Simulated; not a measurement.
`BBC[SiH3]` + NH₃ → `BBN` + `C[SiH3]`  (ligand exchange at a B–C bond)

Program: an electronic-structure code. Geometries: PBE0-D4/def2-TZVP. ΔE: electronic, gas phase. CBS: MP2 limit from def2 TZ/QZ plus the TZ coupled-cluster correction, frozen cores. This one scheme is used for every species. Functionals use def2-TZVPP. B3LYP here is the variant with VWN-RPA as its local correlation; programs differ in this. Each species was taken in one conformer, which may not be the lowest.

| level | ΔE (kJ/mol) | difference from CCSD(T)/CBS |
| --- | --- | --- |
| r2SCAN-D4 | -108.6 | -0.6 |
| PBE0-D4 | -108.4 | -0.4 |
| ωB97M-V | -111.4 | -3.4 |
| B3LYP | -119.5 | -11.5 |
| r2SCANh | -110.3 | -2.3 |
| BHLYP | -120.2 | -12.2 |
| MP2/def2-SVP | -128.9 | -20.9 |
| HF/def2-QZVPP | -120.3 | -12.3 |
| MP2/def2-QZVPP | -108.6 | -0.6 |
| MP2/CBS(def2) | -107.6 | 0.4 |
| CCSD(T)/CBS | -108.0 | 0 |

Largest T1 diagnostic among the species: 0.013.

In def2-TZVPP, CCSD(T) changes the Hartree–Fock value by +10.0 kJ/mol (the triples alone add +1.2 kJ/mol) and MP2 changes it by +10.5 kJ/mol. Leaving LDA and LC-ωPBE aside and taking each functional with its dispersion term where it has one, the values, not all of them listed here, spread over 13.0 kJ/mol, from CAM-B3LYP-D4 to revPBE-D4.

CCSD(T)/CBS has its own doubt, a few kJ/mol and more with outer-core shells, so smaller differences from it don't rank the levels.

Wall-clock times of runs on species here (4 to 12 atoms): CCSD(T)/def2-SVP single point (4 runs), 0.35 to 4.6 s each; PBE0-D4/def2-TZVP vibrational analysis (4 runs), 7.5 s to 3.5 min each. They ran on 2 to 4 threads of various AMD EPYC and Arm Neoverse processors. The hosts were shared, so the times are rough. The program was a development build.
